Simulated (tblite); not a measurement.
Parent: `[CH2:1]1[CH2:2][C@@H:3]([N:4]2[CH2:5][CH2:6]2)[SiH2:7]1` with C2–C3–N4–C5 148°, Si7–C1–C2–C3 14°, C1–C2–C3–N4 -144°, C3–N4–C5–C6 -110°, C2–C3–Si7–C1 11°, C5H11NSi.

The geometries are computed with GFN2-xTB (gas phase). One conformer each, not checked by frequencies here.

```tsv
coordinate of the parent	value
C1–C2	1.541 Å
C2–C3	1.542 Å
C3–N4	1.437 Å
N4–C5	1.436 Å
C5–C6	1.478 Å
C3–Si7	1.941 Å
C1–Si7	1.909 Å
N4–C6	1.437 Å
C2–C1–Si7	91.7°
C1–C2–C3	99.6°
C2–C3–N4	114.0°
C2–C3–Si7	90.5°
N4–C3–Si7	125.7°
C3–N4–C5	119.0°
C3–N4–C6	119.7°
C5–N4–C6	61.9°
N4–C5–C6	59.1°
N4–C6–C5	59.0°
C1–Si7–C3	75.4°
```

Q: How does the shared frame change in `[SiH3:1][CH2:2][C@@:3]1([N:4]2[CH2:5][CH2:6]2)[CH2:7][CH2:8][SiH2:9]1` with Si1–C2–C3–N4 75°, C2–C3–N4–C5 52°, C3–N4–C5–C6 -115°, C2–C3–C7–C8 142°, C3–C7–C8–Si9 -16°, C7–C8–Si9–C3 13°, C6H15NSi2? Atoms pair as C1 = C8, C2 = C7, C3 = C3, N4 = N4, C5 = C6, C6 = C5, Si7 = Si9 (parent first).

A: 
| parent | relative | value in the relative | change |
| --- | --- | --- | --- |
| C1–C2 | C8–C7 | 1.538 Å | -0.003 |
| C2–C3 | C7–C3 | 1.549 Å | +0.007 |
| C3–N4 | C3–N4 | 1.448 Å | +0.011 |
| N4–C5 | N4–C6 | 1.429 Å | -0.007 |
| C5–C6 | C6–C5 | 1.481 Å | +0.003 |
| C3–Si7 | C3–Si9 | 1.926 Å | -0.015 |
| C1–Si7 | C8–Si9 | 1.908 Å | -0.001 |
| N4–C6 | N4–C5 | 1.439 Å | +0.002 |
| C2–C1–Si7 | C7–C8–Si9 | 90.9° | -0.8 |
| C1–C2–C3 | C8–C7–C3 | 99.6° | 0.0 |
| C2–C3–N4 | C7–C3–N4 | 105.6° | -8.4 |
| C2–C3–Si7 | C7–C3–Si9 | 89.9° | -0.6 |
| N4–C3–Si7 | N4–C3–Si9 | 102.3° | -23.4 |
| C3–N4–C5 | C3–N4–C6 | 125.0° | +6.0 |
| C3–N4–C6 | C3–N4–C5 | 123.2° | +3.5 |
| C5–N4–C6 | C6–N4–C5 | 62.2° | +0.3 |
| N4–C5–C6 | N4–C6–C5 | 59.3° | +0.2 |
| N4–C6–C5 | N4–C5–C6 | 58.6° | -0.4 |
| C1–Si7–C3 | C8–Si9–C3 | 75.9° | +0.5 |

Of the parent's bonds, C3–Si7 changes most (-0.015 Å). Bonds of the relative outside the shared frame: Si1–C2 1.905, C2–C3 1.531 Å. Point group C1 → C1.

Q: How does the shared frame change in `[CH3:1][C:2]#[C:3][C@:4]1([N:5]2[CH2:6][CH2:7]2)[CH2:8][CH2:9][SiH2:10]1` with C3–C4–N5–C6 -42°, C4–N5–C6–C7 111°, C3–C4–C8–C9 -140°, C4–C8–C9–Si10 15°, C8–C9–Si10–C4 -12°, C8H13NSi? Atoms pair as C1 = C9, C2 = C8, C3 = C4, N4 = N5, C5 = C7, C6 = C6, Si7 = Si10 (parent first).

A: 
| parent | relative | value in the relative | change |
| --- | --- | --- | --- |
| C1–C2 | C9–C8 | 1.539 Å | -0.002 |
| C2–C3 | C8–C4 | 1.548 Å | +0.006 |
| C3–N4 | C4–N5 | 1.455 Å | +0.018 |
| N4–C5 | N5–C7 | 1.435 Å | -0.001 |
| C5–C6 | C7–C6 | 1.480 Å | +0.002 |
| C3–Si7 | C4–Si10 | 1.938 Å | -0.003 |
| C1–Si7 | C9–Si10 | 1.908 Å | -0.001 |
| N4–C6 | N5–C6 | 1.441 Å | +0.004 |
| C2–C1–Si7 | C8–C9–Si10 | 91.3° | -0.4 |
| C1–C2–C3 | C9–C8–C4 | 99.8° | +0.2 |
| C2–C3–N4 | C8–C4–N5 | 108.2° | -5.8 |
| C2–C3–Si7 | C8–C4–Si10 | 89.9° | -0.6 |
| N4–C3–Si7 | N5–C4–Si10 | 104.3° | -21.4 |
| C3–N4–C5 | C4–N5–C7 | 120.2° | +1.2 |
| C3–N4–C6 | C4–N5–C6 | 119.9° | +0.2 |
| C5–N4–C6 | C7–N5–C6 | 62.0° | +0.1 |
| N4–C5–C6 | N5–C7–C6 | 59.2° | +0.1 |
| N4–C6–C5 | N5–C6–C7 | 58.8° | -0.2 |
| C1–Si7–C3 | C9–Si10–C4 | 75.8° | +0.4 |

Of the parent's bonds, C3–N4 changes most (+0.018 Å). Bonds of the relative outside the shared frame: C1–C2 1.449, C2≡C3 1.201, C3–C4 1.440 Å. Point group C1 → C1.

Cost: 3 timed runs behind this (GFN2-xTB geometry optimisation; inputs of 18 to 24 atoms) took 0.86 to 4.1 s of wall time each, on one thread of Arm Neoverse N1 or Arm Neoverse V1. The hosts were shared with other jobs, which can slow a run.
